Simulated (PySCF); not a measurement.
A PySCF script (with the pyscf-properties extension) for the NMR shieldings of SMILES B[Si@H](Cl)C(=C)[SiH3], C₂H₈BClSi₂, on a GFN2-xTB geometry:

```python
import basis_set_exchange as bse
import numpy as np
from pyscf import gto, dft
from pyscf.prop import nmr

atoms = """
B     2.387492   -0.096579   -0.418352
Si    0.810936    1.037349   -0.582206
Cl    1.052116    2.894863    0.257995
C    -0.637243    0.178626    0.320477
C    -1.100310    0.648298    1.474801
Si   -1.352494   -1.392962   -0.448185
H     3.145857    0.005447    0.465649
H     2.579151   -0.957226   -1.185324
H     0.287346    1.360074   -1.923344
H    -0.698006    1.534090    1.944236
H    -1.914208    0.176265    2.006395
H    -0.307404   -2.423638   -0.426949
H    -2.511688   -1.837772    0.326836
H    -1.742222   -1.127308   -1.834196
"""
names = dict.fromkeys(["B", "Si", "Cl", "C", "H"], "pcSseg-1")
basis = {el: gto.basis.parse(bse.get_basis(n, elements=[el], fmt="nwchem")) for el, n in names.items()}
mol = gto.M(atom=atoms, basis=basis, charge=0, verbose=0)
mf = dft.RKS(mol, xc="PBE0")
mf.grids.level = 2
mf.grids.alignment = dft.numint.BLKSIZE   # the property module wants whole blocks of grid points
mf.conv_tol = 1e-9
mf.kernel()

calc = nmr.RKS(mf)   # GIAO
C = mf.mo_coeff
Co = C[:, mf.mo_occ > 0]
resp = mf.gen_response(singlet=True, hermi=2)
def vind(x):   # induced exchange potential for any number of trial vectors
    d = np.einsum("pi,xij,qj->xpq", C, 2 * x.reshape(-1, C.shape[1], Co.shape[1]), Co, optimize=True)
    return np.einsum("xpq,pi,qj->xij", resp(d - d.transpose(0, 2, 1)), C, Co, optimize=True).ravel()
mo1, _ = nmr.rhf.solve_mo1(calc, with_cphf=vind)
sigma = calc.kernel(mo1)
for i, s in enumerate(sigma):   # ppm
    print("%2d %-2s %9.2f" % (i, mol.atom_pure_symbol(i), np.trace(s) / 3))
```

**Question.** Give the expected output.

**Answer.** 
```
 0 B     -11.11
 1 Si    357.31
 2 Cl   1007.11
 3 C      43.55
 4 C      29.61
 5 Si    413.49
 6 H      21.62
 7 H      21.58
 8 H      25.73
 9 H      24.65
10 H      24.56
11 H      27.65
12 H      27.50
13 H      27.26
```

These numbers come from an equivalent density-fitted implementation of the same equations, which agrees with the script to about 0.01 ppm for H and up to a few tenths of a ppm for heavy atoms, so last digits may differ.

Size and cost of the density-fitted run: 163 basis functions, 23 s wall time on 1 thread of an Arm Neoverse V1, shared host; peak memory 0.75 GiB.
